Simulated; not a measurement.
Results of a calculation; reference values are marked as such.
Correlation energies from several functionals, in hartree. Species: Yb58+ [Ne] 3s2; Bk4+ [Rn] 5f7. Level of theory: non-relativistic Kohn-Sham, LDA (Slater exchange, Perdew-Wang correlation), spin-polarised, spherical densities, point nucleus (a radial shooting solver on a logarithmic mesh with Libxc functionals). Every spin shell is full or empty, so the densities are truly spherical. Functionals are evaluated on that one density, not self-consistently.

PW92: Yb58+ -1.6165; Bk4+ -10.085
PZ: Yb58+ -1.6232; Bk4+ -10.089
Wigner: Yb58+ -0.66925; Bk4+ -4.9897
PBE: Yb58+ -0.50999; Bk4+ -6.0061
PBEsol: Yb58+ -0.61868; Bk4+ -6.6985
LYP: Yb58+ -0.61606; Bk4+ -5.1605
P86: Yb58+ -0.98817; Bk4+ -6.7305
OP (B88): Yb58+ -0.61056; Bk4+ -5.0872
revTPSS: Yb58+ -0.52149; Bk4+ -6.0454
SCAN: Yb58+ -0.53462; Bk4+ -6.0580
r2SCAN: Yb58+ -0.54027; Bk4+ -6.0673
Tao-Mo: Yb58+ -0.47316; Bk4+ -5.8928

Cost: of two timed runs behind this, the shorter took 0.14 s of wall time and the longer 0.45 s, on one thread (processor not recorded).
